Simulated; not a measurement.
Values are calculated unless marked as measured or tabulated.
Ds, 110 electrons, occupied as [Rn] 5f14 6d7 7s1 7d2 (a chosen configuration; the ground configuration is not known). Code: a radial shooting solver on a logarithmic mesh with Libxc functionals. Model: Dirac Kohn-Sham, exchange-only B88, spin-unpolarised, spherical densities, finite nucleus; open shells are shared between the two j in proportion to 2j + 1; Fermi nuclear charge, rms radius 6.05 fm (estimated from 0.836 A^(1/3) + 0.57 fm).

X-ray form factor f0, the Fourier transform of the density (f0(0) = 110):

| sin(theta)/lambda (1/angstrom) | f0 (electrons) |
|---|---|
| 0.05 | 107.431 |
| 0.1 | 103.676 |
| 0.15 | 99.308 |
| 0.2 | 94.311 |
| 0.25 | 89.185 |
| 0.3 | 84.243 |
| 0.4 | 75.312 |
| 0.5 | 67.693 |
| 0.6 | 61.226 |
| 0.8 | 51.087 |
| 1 | 43.734 |
| 1.25 | 37.090 |
| 1.5 | 32.067 |
| 2 | 24.256 |

Timing: the calculation behind this took 0.24 s of wall time on one thread (processor not recorded).
